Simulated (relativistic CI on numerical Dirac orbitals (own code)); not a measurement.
**Ac59+: computed level list**

These numbers are calculated, not measured: Dirac-Coulomb-Breit CI, separate exchange-only KLI orbitals for each configuration, a model potential for QED, unscaled Slater integrals (own radial code, finite nucleus).

Configurations in the expansion (outside the closed core [Ar]): 3d¹⁰4s², 3d¹⁰4s4p, 3d¹⁰4p², 3d¹⁰4s4d, 3d¹⁰4s4f, 3d¹⁰4d², 3d¹⁰4p4d, 3d¹⁰4f², 3d¹⁰4p4f, 3d¹⁰4d4f, 3d¹⁰4s5s, 3d¹⁰4s5p, 3d¹⁰4s5d, 3d¹⁰4s5f, 3d¹⁰4s5g, 3d¹⁰4s6s, 3d¹⁰4s6p, 3d¹⁰4s6d, 3d¹⁰4s6f, 3d⁹4s²4p, 3d¹⁰4s7s, 3d⁹4s²4d, 3d⁹4s²4f, 3d⁹4s²5s, 3d⁹4s²5p, 3d⁹4s²5d. Double excitations out of closed p, d and f shells are left out; levels of such configurations are missing from the list, as are those of other unlisted configurations, and high levels can miss mixing partners. These lack a partner that the ground configuration has and come out too high: 3d⁹4s²4p, 3d⁹4s²4d, 3d⁹4s²4f, 3d⁹4s²5s, 3d⁹4s²5p.

```csv
No.,Configuration,Term,J,E (Ry),%,Next component (%),Landé g,jj configuration (%)
1,3d¹⁰4s²,¹S,0,0.000,100,,,closed (100)
2,3d¹⁰4s4p,³P°,0,9.000,100,,,4s 4p1/2 (100)
3,3d¹⁰4s4p,³P°,1,9.755,72,28 ¹P°,1.347,4s 4p1/2 (100)
4,3d¹⁰4p²,³P,0,20.532,68,31 ¹S,,4p1/2^2 (99)
5,3d¹⁰4s4p,³P°,2,28.672,100,,1.492,4s 4p3/2 (100)
6,3d¹⁰4s4p,¹P°,1,30.317,71,28 ³P°,1.134,4s 4p3/2 (99)
7,3d¹⁰4p²,³P,1,39.542,100,,1.493,4p1/2 4p3/2 (100)
8,3d¹⁰4p²,¹D,2,39.666,63,32 ³P,1.153,4p1/2 4p3/2 (96)
9,3d¹⁰4s4d,³D,1,44.321,100,,0.491,4s 4d3/2 (100)
10,3d¹⁰4s4d,³D,2,44.784,73,24 ¹D,1.120,4s 4d3/2 (95)
11,3d¹⁰4s4d,³D,3,48.368,100,,1.325,4s 4d5/2 (100)
12,3d¹⁰4s4d,¹D,2,49.186,71,27 ³D,1.049,4s 4d5/2 (95)
13,3d¹⁰4p4d,³F°,2,53.785,75,20 ¹D°,0.752,4p1/2 4d3/2 (100)
14,3d¹⁰4p4d,³D°,1,55.516,52,30 ¹P°,0.820,4p1/2 4d3/2 (100)
15,3d¹⁰4p4d,³P°,2,58.793,48,34 ³D°,1.278,4p1/2 4d5/2 (100)
16,3d¹⁰4p4d,³F°,3,58.835,50,27 ¹F°,1.103,4p1/2 4d5/2 (98)
17,3d¹⁰4p²,³P,2,59.505,64,35 ¹D,1.312,4p3/2^2 (99)
18,3d¹⁰4p²,¹S,0,60.314,68,31 ³P,,4p3/2^2 (100)
19,3d¹⁰4s4f,³F°,2,64.584,100,,0.661,4s 4f5/2 (100)
20,3d¹⁰4s4f,³F°,3,64.640,71,28 ¹F°,1.052,4s 4f5/2 (97)
21,3d¹⁰4s4f,³F°,4,65.699,100,,1.243,4s 4f7/2 (100)
22,3d¹⁰4s4f,¹F°,3,66.151,69,28 ³F°,1.021,4s 4f7/2 (95)
23,3d¹⁰4p4d,³D°,2,74.181,51,25 ¹D°,1.036,4p3/2 4d3/2 (99)
24,3d¹⁰4p4d,³P°,0,74.488,100,,,4p3/2 4d3/2 (100)
25,3d¹⁰4p4f,³G,3,74.527,73,19 ¹F,0.818,4p1/2 4f5/2 (100)
26,3d¹⁰4p4d,³P°,1,74.615,59,36 ³D°,1.106,4p3/2 4d3/2 (99)
27,3d¹⁰4p4d,³F°,3,74.761,47,33 ¹F°,1.094,4p3/2 4d3/2 (95)
28,3d¹⁰4p4f,³F,2,75.125,47,31 ¹D,0.873,4p1/2 4f5/2 (99)
29,3d¹⁰4p4f,³D,3,76.013,53,31 ³F,1.191,4p1/2 4f7/2 (100)
30,3d¹⁰4p4f,³G,4,76.079,43,31 ¹G,1.079,4p1/2 4f7/2 (100)
31,3d¹⁰4p4d,³F°,4,77.556,100,,1.242,4p3/2 4d5/2 (100)
32,3d¹⁰4p4d,³P°,2,78.157,46,40 ¹D°,1.234,4p3/2 4d5/2 (99)
33,3d¹⁰4p4d,³D°,3,79.283,59,40 ¹F°,1.191,4p3/2 4d5/2 (96)
34,3d¹⁰4p4d,¹P°,1,79.580,65,23 ³P°,1.051,4p3/2 4d5/2 (99)
35,3d¹⁰4d²,³F,2,89.333,72,24 ¹D,0.771,4d3/2^2 (99)
36,3d¹⁰4d²,³P,0,90.246,68,32 ¹S,,4d3/2^2 (99)
37,3d¹⁰4d²,³F,3,92.983,84,9 3d¹⁰4p4f ³F,1.066,4d3/2 4d5/2 (84)
38,3d¹⁰4d²,¹G,4,93.060,55,17 3d¹⁰4p4f ³G,1.033,4d3/2 4d5/2 (68)
39,3d¹⁰4d²,³P,2,93.412,39,28 ¹D,1.105,4d3/2 4d5/2 (85)
40,3d¹⁰4d²,³P,1,93.793,100,,1.493,4d3/2 4d5/2 (100)
41,3d¹⁰4p4f,³F,3,94.328,33,31 ¹F,0.979,4p3/2 4f5/2 (82)
42,3d¹⁰4p4f,³D,2,94.652,43,40 ³F,0.960,4p3/2 4f5/2 (87)
43,3d¹⁰4p4f,³D,1,94.788,100,,0.493,4p3/2 4f5/2 (100)
44,3d¹⁰4p4f,³F,4,94.934,56,33 ³G,1.149,4p3/2 4f7/2 (55)
45,3d¹⁰4p4f,³G,5,95.442,100,,1.193,4p3/2 4f7/2 (100)
46,3d¹⁰4p4f,³D,3,95.559,44,32 ¹F,1.158,4p3/2 4f7/2 (96)
47,3d¹⁰4p4f,¹G,4,95.612,42,37 3d¹⁰4d² ³F,1.114,4p3/2 4f5/2 (32)
48,3d¹⁰4p4f,¹D,2,96.244,50,31 ³D,1.096,4p3/2 4f7/2 (85)
49,3d¹⁰4d²,³F,4,98.008,50,30 ¹G,1.138,4d5/2^2 (76)
50,3d¹⁰4d²,¹D,2,98.045,45,36 ³P,1.151,4d5/2^2 (87)
51,3d¹⁰4d²,¹S,0,98.772,67,32 ³P,,4d5/2^2 (99)
52,3d¹⁰4d4f,³H°,4,108.589,83,16 ¹G°,0.830,4d3/2 4f5/2 (100)
53,3d¹⁰4d4f,³F°,2,109.019,62,31 ¹D°,0.808,4d3/2 4f5/2 (99)
54,3d¹⁰4d4f,³G°,3,109.757,74,15 ¹F°,0.818,4d3/2 4f5/2 (94)
55,3d¹⁰4d4f,¹G°,4,110.227,34,31 ³G°,1.059,4d3/2 4f7/2 (97)
56,3d¹⁰4d4f,³D°,1,110.360,49,29 ¹P°,0.862,4d3/2 4f5/2 (99)
57,3d¹⁰4d4f,³H°,5,110.535,78,14 ¹H°,1.035,4d3/2 4f7/2 (89)
58,3d¹⁰4d4f,³F°,3,110.589,52,31 ³D°,1.138,4d3/2 4f7/2 (90)
59,3d¹⁰4d4f,³P°,2,110.989,53,29 ³D°,1.290,4d3/2 4f7/2 (99)
60,3d¹⁰4d4f,³G°,4,113.266,60,31 ¹G°,1.006,4d5/2 4f5/2 (93)
61,3d¹⁰4d4f,³F°,3,113.480,36,27 ³D°,1.062,4d5/2 4f5/2 (95)
62,3d¹⁰4d4f,³D°,2,113.504,46,30 ³F°,0.974,4d5/2 4f5/2 (92)
63,3d¹⁰4d4f,³H°,6,113.867,100,,1.160,4d5/2 4f7/2 (100)
64,3d¹⁰4d4f,³G°,5,113.963,46,33 ¹H°,1.092,4d5/2 4f5/2 (75)
65,3d¹⁰4d4f,³P°,1,114.008,60,39 ³D°,1.097,4d5/2 4f5/2 (99)
66,3d¹⁰4d4f,³F°,4,114.024,71,20 ¹G°,1.175,4d5/2 4f7/2 (95)
67,3d¹⁰4d4f,³P°,0,114.036,100,,,4d5/2 4f5/2 (100)
68,3d¹⁰4d4f,³P°,2,114.785,43,34 ¹D°,1.233,4d5/2 4f7/2 (93)
69,3d¹⁰4d4f,¹F°,3,115.237,51,42 ³D°,1.120,4d5/2 4f7/2 (98)
70,3d¹⁰4d4f,¹H°,5,115.391,53,46 ³G°,1.085,4d5/2 4f7/2 (83)
```

Energies count from the lowest computed level; ° marks odd parity. Filled j subshells are mostly left out of the jj labels.

The mean weight of the leading LS term, summed over parents, in these 70 levels is 67 %, and that of the leading jj configuration (from the same eigenvectors) 94 %, so jj coupling describes them better and the LS labels are nominal.

At this charge energies of transitions that change n are usually good to better than 1 %, and those within a shell (Δn = 0) to a few per cent.

LS names give the leading component of a level, which can be under half, so a name can repeat, a term be missing and a line seem to break the LS rules.

Run time: the calculation behind this needed 1.6 s on one thread of Arm Neoverse V2. The host was shared with other jobs.
